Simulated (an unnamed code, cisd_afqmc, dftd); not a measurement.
System: C2HCl2F3, charge 0, singlet. C2HCl2F3 (SMILES FC(F)(F)C(Cl)Cl).
B3LYP-D3(BJ)/def2-TZVP minimum from the unnamed code:
```xyz
8

F     -1.4915     1.0410    -0.9202
C     -0.9883    -0.0126    -0.2593
F     -1.4896    -1.1223    -0.8226
F     -1.4050     0.0442     1.0056
C      0.5437    -0.0165    -0.3771
Cl     1.2172    -1.4535     0.4159
Cl     1.2146     1.4872     0.2831
H      0.8028    -0.0639    -1.4299
```
Charge 0, spin multiplicity 1.

Wanted: enthalpy of formation at 298 K (by atomisation, with harmonic B3LYP-D3(BJ) thermal terms and the atoms' measured values of the G2/97 table; no spin-orbit terms), in kcal/mol. Radicals and triplets start from unrestricted determinants; spin-orbit coupling is neglected. Cores are frozen in correlated methods. No relativity. AFQMC/CISD: phaseless, guided by CISD from CCSD amplitudes; bars are statistical, one sigma. Outlying blocks are dropped, and bars are widened where a walk drifts. Over all cases where full CI ran beside it in this data, AFQMC minus full CI had a median of +0.1 mEh and passed +0.4 mEh in a tenth of the cases. CBS(X,Y): correlation extrapolated as X^-3, Hartree-Fock from the larger set (Q,5: extrapolated as (X+1)exp(-9√X)). A bracket is a step between two methods taken in the basis named. Double hybrids freeze cores in their MP2 part. Where a partner has so few electrons that a lower coupled-cluster level is exact, that level stands in.

```tsv
level	program	enthalpy of formation at 298 K (kcal/mol)
HF/cc-pV(D+d)Z	unnamed code	72.1
B3LYP-D4/def2-TZVPD	unnamed code + dftd4	-171.7
CAM-B3LYP/def2-TZVPD	unnamed code	-175.9
wB97M-V/def2-TZVPD	unnamed code	-185.6
B2GP-PLYP-D3(BJ)/def2-TZVPD	unnamed code + dftd3	-171.4
B2GP-PLYP-D4/def2-TZVPD	unnamed code + dftd4	-170.4
B2GP-PLYP/def2-TZVPD	unnamed code	-168.2
MP2/cc-pV(D+d)Z	unnamed code	-147.4
CCSD/cc-pV(T+d)Z	unnamed code	-139.2
CCSD(T)/cc-pV(T+d)Z	unnamed code	-158.2
CCSD(T)/CBS(cc-pV(Q+d)Z,cc-pV(5+d)Z)	unnamed code	-182.2
AFQMC/CISD/cc-pV(T+d)Z	cisd_afqmc	-159.3 ± 0.5
CCSD(T)/CBS(cc-pV(T+d)Z,cc-pV(Q+d)Z) + [AFQMC/CISD - CCSD(T)]/cc-pV(T+d)Z	unnamed code + cisd_afqmc	-182.8 ± 0.5
```
